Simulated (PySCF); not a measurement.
**Computed structure and properties of Yb(ox)**

System: Yb(ox) (singlet in the valence; each metal's 4f electrons, 14 of them, lie in its core potential, out of spins and levels); start: template (C2v). Method: PySCF 2.14.0, RKS PBE0, Yb lcecp-0-SVP with ECP60, O def2-SVP, C def2-SVP; non-relativistic Hamiltonian with scalar-relativistic core potentials where named; density fitting; no spin-orbit coupling.

Input of the relaxation:

```python
mol = gto.M(atom='''
Yb     0.00000     0.00000    -1.11397
O      1.33000    -0.00000     1.07053
O     -1.33000     0.00000     1.07053
C      0.78000    -0.00000     2.22053
C     -0.78000     0.00000     2.22053
O      1.35000    -0.00000     3.32053
O     -1.35000     0.00000     3.32053''',
    basis={'Yb': 'lcecp-0-SVP', 'O': 'def2-SVP', 'C': 'def2-SVP'},
    ecp={'Yb': 'lcecp-0-SVP'},
    charge=0, spin=0)
mf = dft.RKS(mol, xc='PBE0')
mf.grids.atom_grid = (50, 194)  # f atoms: unpruned, at least (60, 302)
mf = mf.density_fit()  # fitting sets: Yb AutoAux, O def2-universal-JKFIT, C def2-universal-JKFIT
mf.conv_tol = 1e-08; mf.max_cycle = 55
mf.kernel(dm0)  # dm0: converged density of the start geometry
# quasi-Newton relaxation in Cartesian coordinates to a largest gradient under 0.00045 Eh/bohr, steps kept in the point group
```

Run from Python with OMP_NUM_THREADS=2; the lines above give its settings. Where DIIS fails, smearing, a level shift and second-order steps follow.
It took 42 s on 2 threads of Arm Neoverse V1 (shared host), from the converged density of the start.

Course of the relaxation:

| step | energy above end (eV) | largest force component within the symmetry (eV/Å) |
| --- | --- | --- |
| 0 | 1.6469 | 4.468 |
| 1 | 0.8741 | 4.178 |
| 2 | 0.0986 | 2.253 |
| 3 | 0.0163 | 1.063 |
| 4 | 0.0009 | 0.132 |
| 5 | 0.0001 | 0.031 |
| 6 | 0.0000 | 0.012 |
| 7 | 0.0000 | 0.004 |

Relaxed geometry (C2v):

```xyz
7

Yb    0.0000    0.0000   -0.7095
O     1.3192    0.0000    0.9850
O    -1.3192    0.0000    0.9850
C     0.7920    0.0000    2.1961
C    -0.7920    0.0000    2.1961
O     1.4048    0.0000    3.2283
O    -1.4048    0.0000    3.2283
```

```tsv
contact	Å
Yb1–O2 (ox)	2.147
```

On the finer grid (75, 302):

- HOMO: not given (4f levels lie in the core)
- LUMO: not given (4f levels lie in the core)
- Dipole about the centre of mass: 14.74 D
- Set of Mulliken populations of Yb1 outside the core potential: s 2.21, p 6.09, d 0.61, f 0.01
- D3(BJ) dispersion energy (not in the energies): -0.150 eV

```csv
atom,Mulliken (e),Löwdin (e),spin (e)
Yb1,1.06,0.89,0.00
O2,-0.53,-0.32,0.00
O3,-0.53,-0.32,0.00
C4,0.22,0.03,0.00
C5,0.22,0.03,0.00
O6,-0.22,-0.15,0.00
O7,-0.22,-0.15,0.00
```

The 4f levels lie in the core potential and are missing.

On the grid (50, 194), as all that follows. Harmonic modes: a minimum; lowest 74 cm⁻¹ (negative: unstable), highest 1885 cm⁻¹, zero-point energy 0.715 eV.

Rigid scan of ox along the line from its metal:

distance to the donors' midpoint (Å), energy (eV) and a bar:
```
     1.39      1.224 ###########################
     1.49      0.498 ###########
     1.59      0.113 ###
     1.69      0.000 
     1.79      0.094 ##
     1.89      0.342 ########
     1.99      0.697 ###############
     2.14      1.352 ##############################
```

One start shape was tried, so this needn't be the lowest isomer.

An lcecp potential fixes the number of 4f electrons, so in runs with it no electron can move into or out of that shell.
